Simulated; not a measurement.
Values are calculated unless marked as measured or tabulated.
Species: Bk LXXI. Configuration: [Ar] 3d9. Code: a radial shooting solver on a logarithmic mesh with Libxc functionals. Model: scalar-relativistic Kohn-Sham, BLYP, spin-polarised, spherical densities, finite nucleus; open shells are filled with parallel spins first (spin-orbit coupling, left out, can overturn this in heavy ions); Fermi nuclear charge, rms radius 5.82 fm (estimated from 0.836 A^(1/3) + 0.57 fm).

Unscreened Slater integrals over Kohn-Sham orbitals (eV). They are taken over the spin-up orbitals. Empty in this configuration: 4s.

F0(3d,3d): 197.96
F2(3d,3d): 101.91
F4(3d,3d): 65.822
F0(3d,3p): 185.26
F2(3d,3p): 89.012
G1(3d,3p): 96.214
G3(3d,3p): 64.071
F0(3d,3s): 188.48
G2(3d,3s): 79.831
F0(3d,4s): 116.11
G2(3d,4s): 11.798
F0(3p,3p): 178.15
F2(3p,3p): 88.617
F0(3p,3s): 180.46
G1(3p,3s): 117.74
F0(3p,4s): 114.04
G1(3p,4s): 12.169
F0(3s,3s): 183.27
F0(3s,4s): 114.70
G0(3s,4s): 9.3076
F0(4s,4s): 93.329

Derived for the open shells (J is the average intra-shell exchange parameter used in DFT+U). 3d: Racah B = F2/49 - 5 F4/441 = 1.333 eV, C = 35 F4/441 = 5.224 eV, C/B = 3.92, F4/F2 = 0.646, J = (F2 + F4)/14 = 11.98 eV.

The calculation behind this took 0.16 s on one thread (processor not recorded).
